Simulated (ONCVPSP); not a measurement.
# How hard is this Tm (Z = 69) ONCV potential?

ONCVPSP 4.0.1 input, shortened (lines: element, Z, core and valence counts, functional; n l f; lmax; l rc ep ncon nbas qcut; lloc lpopt rc5 dvloc0; l nproj debl; icmod fcfact rcfact), PBE, fully relativistic:

```
  Tm 69.00    9    4        4      upf
    1    0    2.00
    2    0    2.00
    2    1    6.00
    3    0    2.00
    3    1    6.00
    3    2   10.00
    4    0    2.00
    4    1    6.00
    4    2   10.00
    4    3   13.00
    5    0    2.00
    5    1    6.00
    6    0    2.00
    3
    0    2.40    0.00    5    9    6.60
    1    1.75    0.00    4    7    7.00
    2    2.25    0.28    4    8    4.10
    3    0.95    0.00    4    9   16.70
    4    1    0.75    0.00
    0    2    2.40
    1    2    2.90
    2    2    2.90
    3    2    2.10
    1    0.20    0.00
```

Open shells are filled in proportion to 2j + 1.

In the d channel the program set the typed energies aside and used 0.050, 2.950 Ha (j = l + 1/2; the other j can differ).

For each optimised wave give the share of its norm inside rc, the residual kinetic energy above qcut (Ha) and the cutoffs (Ha) for errors of 10, 1, 0.1 and 0.01 mHa per electron.

| wave | norm inside rc | residual KE | 10 mHa | 1 mHa | 0.1 mHa | 0.01 mHa |
| --- | --- | --- | --- | --- | --- | --- |
| 5s | 0.988 | 7.0e-08 | 8.9 | 12.9 | 15.7 | 18.1 |
| 6s | 0.108 | 8.9e-08 | 3.2 | 11.1 | 14.8 | 17.6 |
| 5p j=3/2 | 0.715 | 1.6e-05 | 12.0 | 18.1 | 21.8 | 28.9 |
| p projector 2 j=3/2 | 0.085 | 6.2e-05 | 12.1 | 19.3 | 23.7 | 45.5 |
| 5p j=1/2 | 0.789 | 1.5e-05 | 7.5 | 17.4 | 21.6 | 29.0 |
| p projector 2 j=1/2 | 0.092 | 7.5e-05 | 7.7 | 19.1 | 24.0 | 52.7 |
| d projector 1 j=5/2 | 0.518 | 1.6e-03 | 6.5 | 9.3 | 37.7 | 46.9 |
| d projector 2 j=5/2 | 0.207 | 1.7e-02 | 9.0 | 17.8 | 44.2 | 57.1 |
| d projector 1 j=3/2 | 0.539 | 2.0e-03 | 6.7 | 9.8 | 40.1 | 47.8 |
| d projector 2 j=3/2 | 0.214 | 2.1e-02 | 9.3 | 19.0 | 48.5 | 58.6 |
| 4f j=7/2 | 0.718 | 3.2e-04 | 113.6 | 129.1 | 556.8 | not reached |
| f projector 2 j=7/2 | 0.090 | 8.3e-05 | 107.7 | 124.4 | 138.5 | 232.6 |
| 4f j=5/2 | 0.734 | 2.3e-04 | 113.8 | 128.8 | 295.4 | not reached |
| f projector 2 j=5/2 | 0.087 | 8.5e-05 | 107.8 | 124.5 | 138.7 | 234.0 |

The occupied waves need 129 Ha and 557 Ha for 1 and 0.1 mHa. Note: ghosts flagged at negative energy: s at -228.1 eV, d3/2 at -188.7 eV; GHOST(+) flagged for p3/2 at 68.5 eV, p1/2 at 105.6 eV. A true bound ghost makes a file unfit for plane-wave use. Tests left out (the all-electron energies of this program are off by 10 to 40 meV for near-neutral 4f atoms).

The ONCVPSP run behind this took 13 s on one thread (processor not recorded).
